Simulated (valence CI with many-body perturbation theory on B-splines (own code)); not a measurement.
Th57+: electric-dipole lines

Computed by valence CI with perturbative core correlation (CI+MBPT): five valence electrons over a frozen Dirac-Fock core [Ar] 3d10, a basis of 9 s, 9 p, 8 d, 6 f, 3 g, 1 h functions for each j, with the one-electron correlation potential Σ1, the two-electron term Σ2, the three-electron term Σ3, Breit, model QED; selected CI, second order for the rest (own B-spline code, finite nucleus).

No measured spectrum was set against this ion. As an estimate, large intervals hold to a few tenths of a per cent, small ones and those within an open d or f shell to about a per cent. Among the levels kept, up to 350 cm⁻¹ of a level comes from second order outside the variational space, and about a tenth of that is noise between levels of different J, which matters for small intervals.

Lines 101 to 150 of 199 in falling wavelength, among levels below 5968.6 × 10³ cm⁻¹, chosen from the strongest by gf and those to the six lowest levels. Wavelengths and rates use the calculated energies. Electric multipoles are in the length gauge, E1 and E2 with the static RPA response of the core. Weak lines are less certain than strong ones. Lines between different terms over intervals too small for the method are left out, as are lines whose strength nearly cancels. The highest levels of a list are the least certain.

Levels are named by their leading jj configuration (3d3/2^4 stands for four electrons in 3d with j = 3/2), which in mixed levels can hold well under half, so a name can repeat and another be missing. Letters in brackets count levels of one name in rising energy.

| λ vac (Å) | Upper | Lower | A (s⁻¹) | log gf | Branch % |
| --- | --- | --- | --- | --- | --- |
| 55.22 | (4s^2 4p1/2 4p3/2 4d3/2) J=3/2 [b] | (4s^2 4p1/2 4p3/2^2) J=1/2 | 4.99e+09 | -2.04 | 0.1 |
| 54.94 | (4s^2 4p1/2 4p3/2 4d3/2) J=1/2 [b] | (4s^2 4p1/2 4p3/2^2) J=1/2 | 1.40e+09 | -2.90 | 0.0 |
| 54.23 | (4s 4p1/2^2 4p3/2 4d3/2) J=3/2 [b] | (4s 4p1/2^2 4p3/2^2) J=5/2 | 1.58e+10 | -1.56 | 1.1 |
| 53.67 | (4s^2 4p1/2 4p3/2 4d3/2) J=5/2 [b] | (4s^2 4p1/2 4p3/2^2) J=5/2 | 5.39e+09 | -1.85 | 0.1 |
| 53.07 | (4s^2 4p1/2^2 4f5/2) J=5/2 | (4s^2 4p1/2^2 4d5/2) J=5/2 | 1.65e+10 | -1.38 | 3.3 |
| 53.05 | (4s^2 4p1/2 4p3/2 4d3/2) J=3/2 [b] | (4s^2 4p1/2 4p3/2^2) J=5/2 | 4.70e+09 | -2.10 | 0.1 |
| 52.38 | (4s 4p1/2^2 4p3/2 4d3/2) J=5/2 [b] | (4s 4p1/2^2 4p3/2^2) J=5/2 | 8.42e+09 | -1.68 | 0.3 |
| 52.08 | (4s^2 4p1/2 4p3/2 4d3/2) J=5/2 [b] | (4s^2 4p1/2 4p3/2^2) J=3/2 | 8.52e+08 | -2.68 | 0.0 |
| 51.52 | (4s^2 4p1/2 4d3/2^2) J=1/2 | (4s^2 4p1/2 4p3/2 4d3/2) J=3/2 [a] | 2.79e+10 | -1.65 | 0.5 |
| 51.50 | (4s^2 4p1/2 4p3/2 4d3/2) J=3/2 [b] | (4s^2 4p1/2 4p3/2^2) J=3/2 | 1.38e+09 | -2.66 | 0.0 |
| 51.26 | (4s^2 4p1/2 4p3/2 4d3/2) J=1/2 [b] | (4s^2 4p1/2 4p3/2^2) J=3/2 | 3.16e+10 | -1.60 | 0.5 |
| 50.31 | (4s^2 4p1/2 4d3/2^2) J=3/2 | (4s^2 4p1/2 4p3/2 4d3/2) J=1/2 [a] | 9.79e+09 | -1.83 | 0.1 |
| 48.89 | (4s^2 4p1/2^2 4f7/2) J=7/2 | (4s^2 4p1/2^2 4d5/2) J=5/2 | 3.28e+11 | -0.03 | 99.9 |
| 47.66 | (4s^2 4p1/2 4p3/2 4d5/2) J=3/2 [a] | (4s^2 4p1/2 4p3/2^2) J=1/2 | 4.11e+09 | -2.25 | 0.9 |
| 47.59 | (4s^2 4p1/2 4p3/2 4d5/2) J=7/2 [a] | (4s^2 4p1/2 4p3/2^2) J=5/2 | 1.74e+09 | -2.32 | 94.5 |
| 47.19 | (4s 4p1/2^2 4p3/2 4d5/2) J=3/2 [a] | (4s 4p1/2^2 4p3/2^2) J=3/2 | 2.12e+11 | -0.55 | 31.1 |
| 46.84 | (4s 4p1/2^2 4p3/2 4d5/2) J=3/2 [a] | (4s 4p1/2^2 4p3/2^2) J=1/2 | 5.89e+10 | -1.11 | 8.7 |
| 46.04 | (4s^2 4p1/2 4p3/2 4d5/2) J=3/2 [a] | (4s^2 4p1/2 4p3/2^2) J=5/2 | 4.64e+10 | -1.23 | 10.5 |
| 45.79 | (4s^2 4p3/2^3) J=3/2 | (4s^2 4p1/2^2 4d5/2) J=5/2 | 5.09e+06 | -5.19 | 0.8 |
| 45.60 | (4s^2 4p1/2 4p3/2 4d5/2) J=5/2 [a] | (4s^2 4p1/2 4p3/2^2) J=5/2 | 2.83e+11 | -0.28 | 66.1 |
| 44.86 | (4s^2 4p1/2 4p3/2 4d5/2) J=3/2 [a] | (4s^2 4p1/2 4p3/2^2) J=3/2 | 3.89e+11 | -0.33 | 88.3 |
| 44.77 | (4s 4p1/2^2 4p3/2 4d5/2) J=1/2 | (4s 4p1/2^2 4p3/2^2) J=3/2 | 6.28e+10 | -1.42 | 7.5 |
| 44.77 | (4s 4p1/2^2 4p3/2 4d5/2) J=5/2 [a] | (4s 4p1/2^2 4p3/2^2) J=5/2 | 4.28e+11 | -0.11 | 50.0 |
| 44.48 | (4s^2 4p1/2^2 4d5/2) J=5/2 | (4s^2 4p1/2^2 4p3/2) J=3/2 | 6.01e+11 | 0.03 | 100.0 |
| 44.45 | (4s 4p1/2^2 4p3/2 4d5/2) J=1/2 | (4s 4p1/2^2 4p3/2^2) J=1/2 | 7.09e+11 | -0.38 | 84.8 |
| 44.44 | (4s^2 4p1/2 4p3/2 4d5/2) J=5/2 [a] | (4s^2 4p1/2 4p3/2^2) J=3/2 | 1.14e+11 | -0.70 | 26.5 |
| 44.23 | (4s 4p1/2^2 4p3/2 4d5/2) J=3/2 [b] | (4s 4p1/2^2 4p3/2^2) J=3/2 | 8.81e+10 | -0.99 | 3.8 |
| 44.09 | (4s^2 4p1/2 4p3/2 4d5/2) J=3/2 [b] | (4s^2 4p1/2 4p3/2^2) J=1/2 | 6.53e+11 | -0.12 | 80.3 |
| 43.92 | (4s 4p1/2^2 4p3/2 4d5/2) J=3/2 [b] | (4s 4p1/2^2 4p3/2^2) J=1/2 | 5.39e+11 | -0.21 | 23.3 |
| 43.78 | (4s^2 4p1/2 4p3/2 4d5/2) J=1/2 | (4s^2 4p1/2 4p3/2^2) J=1/2 | 8.88e+11 | -0.29 | 85.7 |
| 43.74 | (4s 4p1/2^2 4p3/2 4d5/2) J=5/2 [b] | (4s 4p1/2^2 4p3/2^2) J=3/2 | 1.10e+12 | 0.28 | 41.9 |
| 43.68 | (4s 4p1/2^2 4p3/2 4d5/2) J=7/2 [a] | (4s 4p1/2^2 4p3/2^2) J=5/2 | 6.69e+11 | 0.18 | 80.9 |
| 43.51 | (4s 4p1/2^2 4p3/2 4d5/2) J=3/2 [a] | (4s 4p1/2^2 4p3/2^2) J=5/2 | 1.04e+11 | -0.93 | 15.3 |
| 43.44 | (4s^2 4p1/2 4p3/2 4d5/2) J=5/2 [b] | (4s^2 4p1/2 4p3/2^2) J=5/2 | 2.37e+11 | -0.40 | 14.6 |
| 43.21 | (4s^2 4p1/2 4p3/2 4d5/2) J=7/2 [b] | (4s^2 4p1/2 4p3/2^2) J=5/2 | 1.19e+12 | 0.43 | 100.0 |
| 42.70 | (4s^2 4p1/2 4p3/2 4d5/2) J=3/2 [b] | (4s^2 4p1/2 4p3/2^2) J=5/2 | 1.21e+11 | -0.88 | 14.8 |
| 42.39 | (4s^2 4p1/2 4p3/2 4d5/2) J=5/2 [b] | (4s^2 4p1/2 4p3/2^2) J=3/2 | 1.36e+12 | 0.34 | 83.8 |
| 42.32 | (4s 4p1/2^2 4p3/2 4d5/2) J=7/2 [b] | (4s 4p1/2^2 4p3/2^2) J=5/2 | 4.75e+11 | 0.01 | 21.2 |
| 41.68 | (4s^2 4p1/2 4p3/2 4d5/2) J=3/2 [b] | (4s^2 4p1/2 4p3/2^2) J=3/2 | 3.19e+08 | -3.48 | 0.0 |
| 41.41 | (4s^2 4p1/2 4p3/2 4d5/2) J=1/2 | (4s^2 4p1/2 4p3/2^2) J=3/2 | 1.22e+11 | -1.20 | 11.8 |
| 41.35 | (4s^2 4p1/2^2 4f5/2) J=5/2 | (4s^2 4p1/2^2 4d3/2) J=3/2 | 4.84e+11 | -0.13 | 96.7 |
| 40.98 | (4s 4p1/2^2 4p3/2 4d5/2) J=3/2 [b] | (4s 4p1/2^2 4p3/2^2) J=5/2 | 4.21e+10 | -1.37 | 1.8 |
| 40.55 | (4s 4p1/2^2 4p3/2 4d5/2) J=5/2 [b] | (4s 4p1/2^2 4p3/2^2) J=5/2 | 6.04e+10 | -1.05 | 2.3 |
| 36.79 | (4s^2 4p3/2^3) J=3/2 | (4s^2 4p1/2^2 4d3/2) J=3/2 | 5.07e+07 | -4.39 | 8.1 |
| 36.50 | (4s 4p1/2^2 4p3/2 4d3/2) J=5/2 [a] | (4s^2 4p1/2^2 4d5/2) J=5/2 | 4.43e+08 | -3.28 | 0.5 |
| 36.41 | (4s 4p1/2^2 4p3/2 4d3/2) J=3/2 [a] | (4s^2 4p1/2^2 4d5/2) J=5/2 | 1.18e+08 | -4.03 | 0.1 |
| 35.76 | (4s 4p1/2^2 4p3/2 4d3/2) J=7/2 | (4s^2 4p1/2^2 4d5/2) J=5/2 | 3.96e+10 | -1.22 | 45.5 |
| 34.55 | (4s 4p1/2^2 4p3/2 4d3/2) J=3/2 [b] | (4s^2 4p1/2^2 4d5/2) J=5/2 | 6.92e+09 | -2.30 | 0.5 |
| 33.79 | (4s 4p1/2^2 4p3/2 4d3/2) J=5/2 [b] | (4s^2 4p1/2^2 4d5/2) J=5/2 | 4.29e+09 | -2.36 | 0.1 |
| 31.04 | (4s 4p1/2 4p3/2^3) J=3/2 [a] | (4s^2 4p1/2 4p3/2^2) J=1/2 | 3.87e+10 | -1.65 | 2.0 |

The calculation behind this took 4 min (wall time) on one thread of Arm Neoverse V1. The host was shared with other jobs, which can slow a run.
